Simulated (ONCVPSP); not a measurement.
Ga ONCV: all-electron and pseudo phase curves

ONCVPSP 4.0.1 input, shortened (lines: element, Z, core and valence counts, functional; n l f; lmax; l rc ep ncon nbas qcut; lloc lpopt rc5 dvloc0; l nproj debl; icmod fcfact rcfact), LDA (Perdew-Wang 92), scalar-relativistic:

```
  Ga 31.00    4    4  -001012      upf
    1    0    2.00
    2    0    2.00
    2    1    6.00
    3    0    2.00
    3    1    6.00
    3    2   10.00
    4    0    2.00
    4    1    1.00
    2
    0    2.10    0.00    4    7    2.80
    1    1.15    0.00    3    7   13.00
    2    1.20    0.00    4    8   13.90
    4    3    0.90    1.00
    0    2    1.50
    1    2    1.10
    2    2    3.60
    0    0.00    0.00
```

The phase is arctan(r·R′/R) of the radial function R(r), unwrapped; energies in Ha, scanned from -5 to 5 Ha. A pole is an energy at which the radial function vanishes at the test radius. The pseudo phase is shifted by a multiple of π to meet the all-electron one at the reference energy, and phase errors are pseudo minus all-electron; the curves can meet again beyond the range given. Levels narrower than the energy grid can be missing from the lists of poles.

```tsv
channel	radius (bohr)	reference energy (Ha)	poles, all-electron	poles, pseudo	unbroken range about the reference energy with phases within 0.05 rad	phase error 1 Ha above the reference energy (rad)
s	2.13	-0.34	0.95	0.95	below 3.2	+0.002
p	1.17	-0.10	-2.88	-2.88	the whole range	+0.000
d	1.22	-0.71	0.09	0.09	the whole range	+0.000
```

Note: no bound ghost flagged; GHOST(+) flagged for s at 16.9 eV.

Phases in the d channel:

```tsv
E (Ha)	all-electron	pseudo
-4.96	1.206	1.207
-4.48	1.176	1.176
-4.00	1.136	1.136
-3.52	1.083	1.083
-3.04	1.004	1.004
-2.56	0.878	0.878
-2.08	0.641	0.641
-1.60	0.122	0.123
-1.12	-0.706	-0.706
-0.64	-1.234	-1.234
-0.16	-1.486	-1.486
0.32	-1.634	-1.634
0.80	-1.744	-1.744
1.28	-1.844	-1.844
1.76	-1.951	-1.951
2.24	-2.083	-2.083
2.72	-2.267	-2.267
3.20	-2.544	-2.544
3.68	-2.955	-2.954
4.16	-3.433	-3.432
4.64	-3.819	-3.817
```

Time and hardware: the ONCVPSP run behind this took 2.6 s of wall time on one thread (processor not recorded).
